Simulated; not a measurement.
Species: Sg. Configuration: [Rn] 5f14 6d4 7s2 (the NIST ground configuration). All-electron calculation, scalar-relativistic Kohn-Sham, r2SCAN, spin-polarised, spherical densities, finite nucleus; open shells are filled with parallel spins first (spin-orbit coupling, left out, can overturn this in heavy ions); meta-GGA in the generalised Kohn-Sham scheme; Fermi nuclear charge, rms radius 5.97 fm (estimated from 0.836 A^(1/3) + 0.57 fm). Program: a radial shooting solver on a logarithmic mesh with Libxc functionals.

Radial electron density D(r) = 4 pi r^2 rho(r):

```
   r/bohr * D(r) (the largest magnitude, 218, reaches the edge; | marks zero)
 0.001045 |            *
 0.001226 |              *
 0.001438 |                 *
 0.001688 |                    *
 0.001981 |                       *
 0.002325 |                          *
 0.002706 |                             *
 0.003176 |                                *
 0.003727 |                                   *
 0.004373 |                                      *
 0.005132 |                                       *
 0.006023 |                                        *
 0.007068 |                                        *
 0.008228 |                                      *
 0.009656 |                                     *
  0.01133 |                                   *
   0.0133 |                                  *
   0.0156 |                                   *
  0.01831 |                                      *
  0.02149 |                                          *
  0.02502 |                                                *
  0.02936 |                                                    *
  0.03445 |                                                      *
  0.04043 |                                                    *
  0.04744 |                                               *
  0.05568 |                                           *
  0.06534 |                                           *
  0.07606 |                                               *
  0.08926 |                                                    *
   0.1047 |                                                     *
   0.1229 |                                               *
   0.1442 |                                      *
   0.1693 |                                   *
   0.1986 |                                      *
   0.2313 |                                         *
   0.2714 |                                     *
   0.3185 |                           *
   0.3737 |                  *
   0.4386 |               *
   0.5147 |               *
    0.604 |               *
   0.7031 |            *
   0.8251 |         *
   0.9683 |      *
    1.136 |    *
    1.333 |   *
    1.565 | *
    1.836 | *
    2.138 |*
    2.509 |*
    2.944 *
    3.455 *
    4.054 *
    4.758 *
    5.583 *
      6.5 *
    7.628 *
    8.951 *
     10.5 *
```

D(r) has 5 maxima, at r = 0.00617, 0.0342, 0.0983, 0.233, 0.540 bohr, and minima at 0.0136, 0.0603, 0.168, 0.453 bohr, inside which lie 1.80, 10.60, 30.23, 62.82 electrons.

The run behind this took 0.33 s of wall time on one thread (processor not recorded).
